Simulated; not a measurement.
Reactions of C6H14CdO2 (`CC(C)[O][Cd][O]C(C)C`).

Gas-phase electronic energies from the program, PBE0-D4/def2-TZVP geometries. CCSD(T)/CBS is the MP2 limit (def2-TZVPP, def2-QZVPP) plus CCSD(T) − MP2 in def2-TZVPP, frozen cores. This one scheme is used for every species. DFT in def2-TZVPP. Elements past krypton have def2 core potentials. For Cd, In, Sn outer-core shells are correlated without core-valence functions, which leaves a few kJ/mol of doubt a bond. One conformer a species, not always the lowest.

```tsv
reaction	CCSD(T)/CBS(def2) (kJ/mol)
`CC(C)[O][Cd][O]C(C)C` + `NB(O)F` → `CC(C)[O][Cd][OH]` + `CC(C)OB(N)F`	-5
`CC(C)[O][Cd][O]C(C)C` + H–F → `CC(C)F` + `CC(C)[O][Cd][OH]`	-1
`CC(C)[O][Cd][O]C(C)C` + `CCCCN` → `CCCCNC(C)C` + `CC(C)[O][Cd][OH]`	?
`CC(C)[O][Cd][O]C(C)C` + `C[O][In]([NH2])[SH]` → `CC(C)[O][Cd][NH2]` + `C[O][In]([SH])[O]C(C)C`	?
`CC(C)[O][Cd][O]C(C)C` + H₂S → `CC(C)S` + `CC(C)[O][Cd][OH]`	-23
`CC(C)[O][Cd][O]C(C)C` + `NB(O)F` → `CC(C)[O][Cd][NH2]` + `CC(C)OB(O)F`	-19
`CC(C)[O][Cd][O]C(C)C` + `[OH][Sn][Cl]` → `CC(C)[O][Sn][Cl]` + `CC(C)[O][Cd][OH]`	-6
```

(1) Fill in the missing values. (Estimate.)

Largest T1 diagnostic: 0.017, for `[OH][Sn][Cl]`.

Answers

(1) The program gave: `CC(C)[O][Cd][O]C(C)C` + `CCCCN` → `CCCCNC(C)C` + `CC(C)[O][Cd][OH]`: -7.1 kJ/mol; `CC(C)[O][Cd][O]C(C)C` + `C[O][In]([NH2])[SH]` → `CC(C)[O][Cd][NH2]` + `C[O][In]([SH])[O]C(C)C`: -5.7 kJ/mol.

Wall-clock times of runs on species here: PBE0-D4/def2-TZVP vibrational analysis (10 runs), 1.2 s to 6.7 min each. They ran on 2 to 4 threads of AMD EPYC 7R13 or Arm Neoverse V2 (where recorded), plus one NVIDIA H100 GPU for 3 of the runs. Some shared hosts and GPUs; development build.
